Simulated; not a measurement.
Po+, configuration [Hg] 6p2 6f1 (not the ground configuration).

Method: Dirac Kohn-Sham, PBE, spin-unpolarised, spherical densities, point nucleus; open shells are shared between the two j in proportion to 2j + 1; computed with a radial shooting solver on a logarithmic mesh with Libxc functionals.

Energy parts (Ry):
part                        energy
total                  -44493.7415
kinetic                 52300.2037
electron-nucleus      -112940.3755
Hartree                 16959.6816
exchange-correlation     -813.2513

Orbitals (lengths in bohr, moments of r in powers of bohr):
orbital      occ.  eigenvalue (Ry)      <r^2>      <r>
1s1/2           2        -6844.929  0.0003352  0.01553
2s1/2           2        -1235.130   0.005014  0.06464
2p1/2           2        -1187.065   0.003516  0.05291
2p3/2           4        -1006.475   0.004695  0.06208
3s1/2           2        -300.5730    0.03246   0.1681
3p1/2           2        -278.8790    0.02944   0.1587
3p3/2           4        -238.3036    0.03573   0.1754
3d3/2           4        -202.9739    0.02715   0.1521
3d5/2           6        -194.4090    0.02885   0.1571
4s1/2           2        -70.76670     0.1545   0.3698
4p1/2           2        -61.29777     0.1562   0.3704
4p3/2           4        -51.23160     0.1866   0.4052
4d3/2           4        -35.88725     0.1921   0.4079
4d5/2           6        -34.00961     0.2024   0.4189
4f5/2           6        -14.05537     0.2162   0.4261
4f7/2           8        -13.61602     0.2222   0.4321
5s1/2           2        -13.71962     0.7346   0.8100
5p1/2           2        -10.38952     0.8315   0.8593
5p3/2           4         -8.39439      1.009   0.9466
5d3/2           4         -3.70566      1.513    1.147
5d5/2           6         -3.45099      1.618    1.186
6s1/2           2         -2.27414      4.384    1.978
6p1/2    0.666667         -1.51579      6.024    2.311
6p3/2     1.33333         -1.28245      7.458    2.573
6f5/2    0.428571         -0.14277      187.9    12.66
6f7/2    0.571429         -0.14234      188.3    12.67

The highest occupied level is 6f7/2 at -1.937 eV. Summed over all electrons, <r^2> = 240.8 bohr^2, which gives a Langevin (diamagnetic) susceptibility term of -191 x 10^-6 cm^3/mol. The density falls to 0.001 e/bohr^3 at r = 4.16 bohr.

Timing: the run behind this took 0.16 s (wall time) on one thread (processor not recorded).
